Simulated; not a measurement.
Stretching the Ge1–Ge2 bond in Ge2H6 (SMILES [GeH3][GeH3]) (multiplicity 1 held, fragments rigid). Energies count from the point at 2.436 Å.
Geometry at that point (charge 0, multiplicity 1):
```xyz
8

Ge    -1.214     0.095    -0.016
Ge     1.214    -0.095     0.016
H     -1.816    -0.884    -1.040
H     -1.635     1.525    -0.399
H     -1.795    -0.231     1.372
H      1.635    -1.525     0.399
H      1.816     0.884     1.040
H      1.795     0.231    -1.372
```

R- and RO- levels are restricted; in cc, def2 and unpolarised 6-31G sets they are followed outwards from rest. Active spaces are followed from a long bond inwards. Levels need not reach the same state.

Frozen-core correlation. Filled d and f shells under p-block atoms count as core.

Codes used: unnamed code (Gaussian basis) for Hartree–Fock, density functionals and correlated methods. Values without a source in brackets are computed.

R-PBE/cc-pVTZ gives 87.23 kcal/mol for the energy at R = 7.795 Å.

Predict the shift from PBE, with its sign, for: R-r2SCAN/cc-pVTZ, R-wB97X-V/cc-pVTZ, R-MP2/cc-pVTZ, R-CCSD(T)/cc-pVTZ, SC-NEVPT2 on CASSCF(2,2)/cc-pVTZ, FIC-MRCISD+Q on CASSCF(2,2)/cc-pVTZ.

R-r2SCAN/cc-pVTZ 8.58; R-wB97X-V/cc-pVTZ 50.92; R-MP2/cc-pVTZ -16.89; R-CCSD(T)/cc-pVTZ -24.19; SC-NEVPT2 on CASSCF(2,2)/cc-pVTZ -19.43; FIC-MRCISD+Q on CASSCF(2,2)/cc-pVTZ -17.68 kcal/mol. 2 of 6 lie above PBE; the widest gap is to R-wB97X-V/cc-pVTZ. At this distance the bond is broken and restricted coupled cluster breaks down: the R-CCSD(T) value, below both multireference ones, is a failure of the method and not the bond's true energy.

Doubts at one or more of the structures used: a restricted determinant that unrestricted orbitals would lower (R-PBE/cc-pVTZ, R-r2SCAN/cc-pVTZ, R-wB97X-V/cc-pVTZ, R-MP2/cc-pVTZ, R-CCSD(T)/cc-pVTZ); other coupled-cluster roots lie near (R-CCSD(T)/cc-pVTZ).

The program is a quantum-chemistry and plane-wave code.
